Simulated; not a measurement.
Species: neutral cerium. Configuration: [Xe] 4f1 6s2 5f1 (not the ground configuration). Calculated with a radial shooting solver on a logarithmic mesh with Libxc functionals: Dirac Kohn-Sham, PBE, spin-unpolarised, spherical densities, finite nucleus; open shells fill j = l - 1/2 first; Fermi nuclear charge, rms radius 4.8771 fm.

Normalised radial functions P(r) = r R(r) (large component), r in bohr:

r           5f7/2
0.003496   0.0000
0.005927   0.0000
0.00997    0.0000
0.01677    0.0000
0.02843    0.0000
0.04782    0.0001
0.08044    0.0005
0.1364     0.0022
0.2294     0.0070
0.3859     0.0154
0.6543     0.0208
1.101      0.0142
1.851     -0.0044
3.139     -0.0373
5.279     -0.0921
8.88      -0.1750
15.06     -0.2769
25.32     -0.1233
42.6      -0.0069

5f7/2 (empty): eigenvalue -0.417 eV, 1 radial node at r = 1.68 bohr, <r> = 16.2 bohr, 90 % of the charge inside 23.0 bohr.

Run time: the calculation behind this took 0.2 s on one thread (processor not recorded).
